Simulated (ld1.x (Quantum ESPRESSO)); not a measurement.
**Transferability test, PAW potential for O**

```json
{
  "Element": "oxygen",
  "Generator": "ld1.x (Quantum ESPRESSO) 7.5",
  "Type": "PAW",
  "Functional": "PBEsol",
  "Relativity": "fully relativistic",
  "Frozen core": "[He]",
  "Valence charge": "6",
  "Reference configuration": "2s2 2p4",
  "Partial waves": "2s (bound): rcut 0.80, rcutus 0.95 bohr; 2s channel at -1.45 Ry: rcut 0.80, rcutus 0.95 bohr; 2p (bound): rcut 1.70, rcutus 2.30 bohr; 2p channel at 1.5 Ry: rcut 1.70, rcutus 2.30 bohr; 3d channel at -0.15 Ry: rcut 1.65, rcutus 1.95 bohr",
  "Local potential": "all-electron potential smoothed inside 1.10 bohr (lloc = -1)",
  "Core correction": "a·sin(br)/r model core, default radius (core density twice the valence density)",
  "Augmentation charge": "PSQ, inside the norm-conserving radii"
}
```

Open shells are filled in proportion to 2j + 1 (rel_dist='average').

Energies are relative to the spin-unpolarised reference configuration 2s2 2p4; without spin polarisation the order of configurations can differ from experiment.

```json
{"valence configuration": "2s2 2p3", "charge": "+1", "ΔE all-electron (eV)": "16.360", "error AE − PS (meV)": "-6.3"}
{"valence configuration": "2s2 2p2", "charge": "+2", "ΔE all-electron (eV)": "49.837", "error AE − PS (meV)": "-47"}
{"valence configuration": "2s2 2p1", "charge": "+3", "ΔE all-electron (eV)": "103.544", "error AE − PS (meV)": "-115"}
{"valence configuration": "2s2 2p0", "charge": "+4", "ΔE all-electron (eV)": "180.189", "error AE − PS (meV)": "-51"}
{"valence configuration": "2s1 2p4", "charge": "+1", "ΔE all-electron (eV)": "31.497", "error AE − PS (meV)": "-6.3"}
{"valence configuration": "2s1 2p5", "charge": "0", "ΔE all-electron (eV)": "14.855", "error AE − PS (meV)": "-0.3"}
{"valence configuration": "2s2 2p4.3", "charge": "-0.3", "ΔE all-electron (eV)": "-2.107", "error AE − PS (meV)": "0.0"}
```

Levels in the configuration 2s2 2p2:

```tsv
level	all-electron (eV)	pseudo (eV)
2s j=1/2	-58.130	-58.206
2p j=1/2	-43.144	-43.207
2p j=3/2	-43.092	-43.155
```

The ghost test of this file was not conclusive.

The run behind this took 1.2 s on one thread (processor not recorded).
